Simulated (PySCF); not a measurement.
The aim was a calculation of AlF2, doublet, at a GFN2-xTB geometry (such geometries of metal compounds can be far from the true shape) with CASSCF(3,5)/6-31G run with PySCF.

The PySCF input:
```python
from pyscf import gto, scf, mcscf
import numpy

mol = gto.M(
    atom='''
Al   -0.004514    0.349223    0.001953
F     1.554844   -0.232160   -0.001251
F    -1.548323   -0.272273   -0.001571
''',
    basis='6-31g',
    charge=0,
    spin=1,
    verbose=3,
)

mf = scf.ROHF(mol)
mf.kernel()
mc = mcscf.CASSCF(mf, 3, 5)
mc.fix_spin_(ss=0.75)
mc.kernel()
occ = numpy.linalg.eigvalsh(mc.fcisolver.make_rdm1(mc.ci, mc.ncas, mc.nelecas))[::-1]
ss = mc.fcisolver.spin_square(mc.ci, mc.ncas, mc.nelecas)[0]
print('natural occupations', occ.round(4), ' <S^2>', round(ss, 4))
```

The log (banner, timings and long lists left out):

```
converged SCF energy = -440.817331875381
CASSCF energy = -440.817331875382
CASCI E = -440.817331875382  E(CI) = -6.75233026213783  S^2 = 0.7500000
natural occupations [2. 2. 1.]  <S^2> 0.75
```

Problem. Why isn't this the intended calculation, and what should change?

Solution. The numbers of orbitals and electrons are swapped; PySCF takes orbitals first. The run ends without an error, but with the wrong result: -440.81733 Eh against -440.83401 Eh for the correct input (10.47 kcal/mol). Mend: CASSCF(mf, 5, 3).
```diff
 mf.kernel()
-mc = mcscf.CASSCF(mf, 3, 5)
+mc = mcscf.CASSCF(mf, 5, 3)
 mc.fix_spin_(ss=0.75)
```
